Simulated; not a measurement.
Eu4+, configuration [Xe] 4f5. Method: Dirac Kohn-Sham, LDA (Slater exchange, Perdew-Wang correlation), spin-unpolarised, spherical densities, finite nucleus; open shells fill j = l - 1/2 first; Fermi nuclear charge, rms radius 5.1115 fm; computed with a radial shooting solver on a logarithmic mesh with Libxc functionals.

Normalised radial functions P(r) = r R(r) (large component), r in bohr:

```
   r/bohr * 4d5/2, o 5p3/2, + 5d3/2 (the largest magnitude, 1.38, reaches the edge; | marks zero, & curves that meet)
 0.003317                             &
 0.003831                             &
 0.004424                             &
  0.00511                             &
 0.005901                             &
 0.006761                             &
 0.007808                             &o
 0.009017                             &o
  0.01041                             &o
  0.01203                             &o
  0.01389                             &o
  0.01591                             & o
  0.01838                             & o
  0.02122                             +*o
  0.02451                             +* o
  0.02831                             +* o
  0.03243                             |+* o
  0.03745                             |+* o
  0.04326                             |+ * o
  0.04996                             |+  *o
  0.05769                             | + o *
  0.06663                             | + o  *
  0.07633                             |  &     *
  0.08816                             |o  +      *
   0.1018                             o   +        *
   0.1176                           o |    +        *
   0.1358                         o   |    +         *
   0.1568                       o     |    +         *
   0.1797                      o      |   +         *
   0.2075                       o     |  +       *
   0.2396                         o   |+    *
   0.2768                            &*
   0.3196                     *    +  |  o
   0.3662              *         +    |     o
   0.4229        *             +      |        o
   0.4884    *                +       |         o
    0.564  *                   +      |       o
   0.6514   *                    +    |   o
   0.7523      *                    o+|
   0.8619          *          o       |  +
   0.9954               *o            |      +
     1.15            o       *        |          +
    1.328          o            *     |             +
    1.533           o              *  |              +
    1.771              o             *|               +
    2.029                 o          *|              +
    2.343                     o       *            +
    2.706                        o    *         +
    3.125                          o  *      +
    3.609                            o*   +
    4.168                             & +
    4.775                             &+
    5.514                             &
    6.369                             &
```

4d5/2: eigenvalue -184.74 eV, 1 radial node at r = 0.275 bohr, <r> = 0.652 bohr, 90 % of the charge inside 0.979 bohr. 5p3/2: eigenvalue -64.793 eV, 3 radial nodes at r = 0.0985, 0.288, 0.723 bohr, <r> = 1.52 bohr, 90 % of the charge inside 2.19 bohr. 5d3/2 (empty): eigenvalue -37.585 eV, 2 radial nodes at r = 0.261, 0.789 bohr, <r> = 1.95 bohr, 90 % of the charge inside 2.87 bohr.

The run behind this took 0.19 s of wall time on one thread (processor not recorded).
